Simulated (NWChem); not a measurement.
System: CH7AlO; SMILES of its parts CO.[AlH3]

```xyz
10

Al    -0.0739    -1.2883    -0.0598
H     -0.7107    -1.1303    -1.5268
H      1.3775    -1.9624     0.0289
H     -1.0994    -1.4309     1.1586
C     -0.3389     1.7178     0.0134
O      0.5630     0.6075     0.2351
H      0.1299     2.6402     0.3652
H     -1.2263     1.5026     0.6082
H     -0.6080     1.7915    -1.0441
H      1.4065     0.7568    -0.2236
```
Atoms are numbered in this order, from 1.

Program: NWChem. Coordinates come from a B3LYP/6-31G* (spherical d) optimisation.

```json
[
 {"atom": "Al1", "ESP charge (e)": "0.598", "Mulliken charge (e)": "0.45"},
 {"atom": "H2", "ESP charge (e)": "-0.291", "Mulliken charge (e)": "-0.22"},
 {"atom": "H3", "ESP charge (e)": "-0.290", "Mulliken charge (e)": "-0.23"},
 {"atom": "H4", "ESP charge (e)": "-0.267", "Mulliken charge (e)": "-0.22"},
 {"atom": "C5", "ESP charge (e)": "0.249", "Mulliken charge (e)": "0.16"},
 {"atom": "O6", "ESP charge (e)": "-0.423", "Mulliken charge (e)": "-0.34"},
 {"atom": "H7", "ESP charge (e)": "-0.005", "Mulliken charge (e)": "0.04"},
 {"atom": "H8", "ESP charge (e)": "0.042", "Mulliken charge (e)": "0.07"},
 {"atom": "H9", "ESP charge (e)": "0.004", "Mulliken charge (e)": "0.06"},
 {"atom": "H10", "ESP charge (e)": "0.385", "Mulliken charge (e)": "0.23"}
]
```

Problem. Find the dipole moment that each set of point charges gives, and compare with the B3LYP/def2-SVP density's own.

Solution. 
1. μ = Σ q r × 4.8032 D/(e Å). ESP charges give (1.06, 4.94, -0.34) D, of length 5.06 D.
2. Mulliken charges give (0.04, 4.78, -0.42) D, of length 4.8 D.
3. The density's dipole is 5.22 D: the ESP set is off by 0.16 D in length and the Mulliken set by 0.4 D. ESP charges are fitted to the potential outside the molecule; Mulliken charges are a partition of the basis functions.
